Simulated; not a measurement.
Ideal-gas functions of CHFS2Si, SMILES `F[SiH]1SC1=S` at 400 K and 1 bar, from a frequency run at PBE0-D4/def2-TZVP.

Molar mass 124.24 g/mol, point group C1 (symmetry number 1), electronic degeneracy 1, moments of inertia 120.303, 292.106, 380.637 u Å². Harmonic wavenumbers (cm⁻¹, unscaled): 136, 229, 267, 403, 416, 559, 604, 677, 823, 935, 1281, 2292.

Use S(trans) = R[1.5 ln M + 2.5 ln T − 1.1517]; rotational temperatures θ = 24.2544 K / I; S(rot) = R[ln(√π/σ · √(T³/θAθBθC)) + 1.5]; for each mode x = 1.438777 ν̃/T, S = R[x/(eˣ − 1) − ln(1 − e⁻ˣ)] and H = RT x/(eˣ − 1); 1 cm⁻¹ = 0.0119627 kJ/mol; R = 8.31446 J/(mol·K).

By hand: the entropy, in J/(mol·K).

Translation 175.1. Rotation: θ = 0.2016, 0.083, 0.0637 K, giving 120.4. Vibration, mode by mode: 14.34, 10.16, 8.96, 5.92, 5.70, 3.78, 3.33, 2.71, 1.79, 1.30, 0.47, 0.02, in all 58.5. Electronic 0.0. Sum 354.0 J/(mol·K).

By hand: H − E and G − E in kJ/mol, counted from the electronic energy.

Zero-point energy ½ × 8622 × 0.0119627 = 51.6; thermal vibration 13.5; translation, rotation and pV give 4 RT = 13.3. H − E = 78.4 kJ/mol, and G − E = 78.4 − 400 × 354.0/1000 = -63.2 kJ/mol.

Vibration gives 17 % of the entropy, 14.3 J/(mol·K) of it from the mode under 150 cm⁻¹: soft modes count most, and the harmonic formula is weakest for them. The sum counts one conformer and one mirror image; others add a mixing term.

Wall-clock times of runs on this molecule (6 atoms): PBE0-D4/def2-TZVP relaxation, 40 s; PBE0-D4/def2-TZVP vibrational analysis, 2.3 min. They ran on 2 threads of Intel Xeon Platinum 8259CL. The hosts were shared, so the times are rough. The program was a development build.
